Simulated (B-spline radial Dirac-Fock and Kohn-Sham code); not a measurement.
# The L2-M45M45 Auger spectrum of Cm⁴⁶⁺

System: the Cm⁴⁶⁺ ion, configuration 1s2 2s2 2p6 3s2 3p6 3d10 4s2 4p6 4d10 4f4.

The computed values come from a radial atomic solver: Dirac-Fock energy differences between relaxed states, corrected for Breit and QED terms. The two-hole levels come from diagonalising the Coulomb interaction among the jj configurations; intensities are independent-particle Coulomb rates. Kinetic energies are from the vacuum level. The model has no electron correlation. Open outer shells are spectators and are not coupled to the holes.

| kinetic energy (eV) | J | leading jj holes (weight) | leading LS term (weight) | intensity (%) |
| --- | --- | --- | --- | --- |
| 13009.5 | 0 | M4M4 (1.00) | ³P0 (0.55) | 1.8 |
| 13041.9 | 2 | M4M4 (1.00) | ³F2 (0.64) | 17.7 |
| 13248.9 | 4 | M4M5 (1.00) | ¹G4 (0.83) | 67.5 |
| 13250.1 | 1 | M4M5 (1.00) | ³P1 (1.00) | 1.0 |
| 13256.2 | 2 | M4M5 (1.00) | ³P2 (0.51) | 1.3 |
| 13269.5 | 3 | M4M5 (1.00) | ³F3 (1.00) | 8.3 |
| 13446.2 | 0 | M5M5 (1.00) | ¹S0 (0.55) | 0.2 |
| 13474.0 | 2 | M5M5 (1.00) | ¹D2 (0.49) | 1.6 |
| 13485.6 | 4 | M5M5 (1.00) | ³F4 (0.83) | 0.7 |

The strongest line, by its leading LS label ¹G4, lies at 13248.9 eV. The mean weight of the leading component is 1.00 in jj and 0.71 in LS coupling, so jj labels describe these levels better.
